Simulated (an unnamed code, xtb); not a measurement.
## Relative energy of two structures of C2H4ClMg

Structure a: a doublet given by its coordinates. Structure b: `C[CH][Mg][Cl]`, a doublet. Both are isolated molecules in the gas phase, relaxed with B3LYP-D3(BJ)/def2-SVP.

a (Å):

```json
{"atom": "C", "x (Å)": "-0.5907", "y (Å)": "-0.4779", "z (Å)": "-0.8440"}
{"atom": "C", "x (Å)": "-0.1781", "y (Å)": "0.6098", "z (Å)": "0.0289"}
{"atom": "Cl", "x (Å)": "3.6218", "y (Å)": "-1.4809", "z (Å)": "-0.3775"}
{"atom": "Mg", "x (Å)": "1.5601", "y (Å)": "-0.6837", "z (Å)": "-0.3910"}
{"atom": "H", "x (Å)": "-0.7691", "y (Å)": "-0.2744", "z (Å)": "-1.9072"}
{"atom": "H", "x (Å)": "-1.1796", "y (Å)": "-1.3053", "z (Å)": "-0.4289"}
{"atom": "H", "x (Å)": "-0.0526", "y (Å)": "1.6159", "z (Å)": "-0.3902"}
{"atom": "H", "x (Å)": "-0.4630", "y (Å)": "0.5852", "z (Å)": "1.0881"}
```

Close contacts (Å): C1–C2 1.45, C1–Mg4 2.21, C2–Mg4 2.21, Cl3–Mg4 2.21, C1–H5 1.10, C1–H6 1.10, C2–H7 1.10, C2–H8 1.10.

b (Å):

```xyz
8

C    -0.9827    0.1280   -0.3647
C     0.4767    0.2909   -0.6765
Cl    3.7279   -2.3310    0.1680
Mg    2.0391   -0.9702   -0.2699
H    -1.5984    0.1549   -1.2869
H    -1.2297   -0.8081    0.1624
H    -1.3590    0.9634    0.2602
H     0.6785    1.2411   -1.2002
```

**Question.** Estimate which is lower in electronic energy at CCSD(T)/def2-SVP + ΔMP2/def2-TZVPP, and by roughly how much.

**Answer.** The CCSD(T)/def2-SVP + ΔMP2/def2-TZVPP calculation puts structure a lower, by 8.0 kcal/mol.

How the difference moves with the method:

| level | geometry | E(b) − E(a) (kcal/mol) | departure from the last row (kcal/mol) | job, with rough time for the two |
| --- | --- | --- | --- | --- |
| B3LYP-D3(BJ)/def2-SVP | B3LYP-D3(BJ)/def2-SVP | +6.2 | −1.8 | optimisation, 55 s |
| HF/def2-SVP | B3LYP-D3(BJ)/def2-SVP | −2.9 | −10.9 | part of the CCSD(T) run |
| MP2/def2-SVP | B3LYP-D3(BJ)/def2-SVP | +6.6 | −1.4 | part of the CCSD(T) run |
| CCSD(T)/def2-SVP | B3LYP-D3(BJ)/def2-SVP | +5.1 | −2.9 | single point |
| CCSD(T)/def2-SVP + ΔMP2/def2-TZVPP | B3LYP-D3(BJ)/def2-SVP | +8.0 |  | single point, 39 s |

HF/def2-SVP puts the two in the other order. The largest departure from CCSD(T)/def2-SVP + ΔMP2/def2-TZVPP is that of HF/def2-SVP, 10.9 kcal/mol. Levels run at GFN2-xTB geometries aren't shown. The last row adds to CCSD(T) the change of the MP2 difference between the two basis sets, here +2.9 kcal/mol.

With harmonic frequencies from B3LYP-D3(BJ)/def2-SVP (ideal gas, rigid rotor, one conformer each, 298.15 K, 1 atm): on the last row, ΔE + ΔZPE = +8.1, ΔH = +8.3, ΔG = +7.3 kcal/mol.

Open shells are spin-unrestricted. The correlated steps freeze 8 core orbitals; the last core shell of Mg is correlated, in a basis made for valence electrons. Run with the unnamed code; the last row on 2 threads of Arm Neoverse V1 on a shared host.

Timing: 12 timed runs behind this (inputs of 8 atoms), on 2 threads of Arm Neoverse V1. The machines were shared with other jobs. The unnamed code was a development build.
